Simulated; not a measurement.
Input (RI-MP2/def2-TZVPPD):
A basis named .json is the Basis Set Exchange file of that set.

Input:
```yaml
crystal:
  periodic: [false, false, false]
  atoms:
    - {symbol: Mo, position_ang: [0.15350287, -0.12639144, 0.15665129]}
    - {symbol: O, position_ang: [0.68955352, 0.55478088, -1.30182440]}
    - {symbol: O, position_ang: [-1.49544359, 0.10877417, 0.47940514]}
basis:
  gaussian:
    orbitals: def2-TZVPPD.json
    fitting: {mean_field: def2-universal-jkfit, correlation: def2-TZVPPD-RIFIT.json}
total_charge: -1
magnetization: {spin_polarized: true, initial_magnetization: 3}
correlation: {method: mp2, electrons: outside_noble_gas}
```

Output:

```
Functional definition: HF
integrals: 0.07 GiB planned
409 factors; integrals over basis functions are off by at most 1.2e0 eV
360 factors; integrals over basis functions are off by at most 1.3e0 eV
mean field: 0.28 GiB planned
mean field evaluation 1: about -5909.6081 eV, gradient 3.2e1 eV
mean field evaluation 2: about -5907.3307 eV, gradient 4.6e1 eV
mean field evaluation 4: about -5914.8210 eV, gradient 2.5e0 eV
mean field evaluation 8: about -5915.0393 eV, gradient 4.1e-1 eV
mean field evaluation 16: about -5915.0510 eV, gradient 3.2e-1 eV
mean field -5915.05435654 eV, -217.3742382350 hartree, gradient 2.4e-6 eV, S^2 3.845623; 4 other end points of the search recorded, 0 dependent functions left out
6 core orbitals not correlated
reference -5915.05435654 eV, -217.3742382350 hartree; 11, 8 occupied and 119, 122 virtual orbitals, 360 factors
second order -19.30360204 eV of doubles, -0.00000000 eV of singles
Total energy: -5934.35795859 eV, -218.0836325257 hartree
```
